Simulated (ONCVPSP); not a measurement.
# Pseudopotential generation for Cs: ONCV, PBE, scalar-relativistic.

caesium (Cs), optimised norm-conserving Vanderbilt (ONCV), made with ONCVPSP 4.0.1 (PBE, scalar-relativistic). Core [Kr] 4d10, reference 5s2 5p6 6p1. Waves: 5s: rc 2.25 bohr, ncon 3, nbas 8, qcut 4.4 1/bohr, 2 projectors, debl 2.4 Ha; 5p+6p: rc 2.90 bohr, ncon 3, nbas 5, qcut 3.9 1/bohr, 2 projectors; d scattering state at 0.24 Ha: rc 2.50 bohr, ncon 3, nbas 7, qcut 4.3 1/bohr, 2 projectors, debl 2.9 Ha; f scattering state at 0.35 Ha: rc 2.85 bohr, ncon 4, nbas 7, qcut 3.4 1/bohr, 2 projectors, debl 2.8 Ha. Local part: polynomial inside 2.15 bohr (lpopt 5, dvloc0 0 Ha). Core correction: Teter function fitted to the true core (icmod 2), fcfact 0.25.

(1) Does the generator finish with these settings?

## Answers

(1) No. ONCVPSP 4.0.1 stopped with "test_data: must have ncon+3 <= nbas <= ncon+5, l= 1": the input breaks a rule of the program on the basis size: nbas must lie between ncon + 3 and ncon + 5.

The ONCVPSP run behind this lasted 0.01 s of wall time on one thread (processor not recorded).
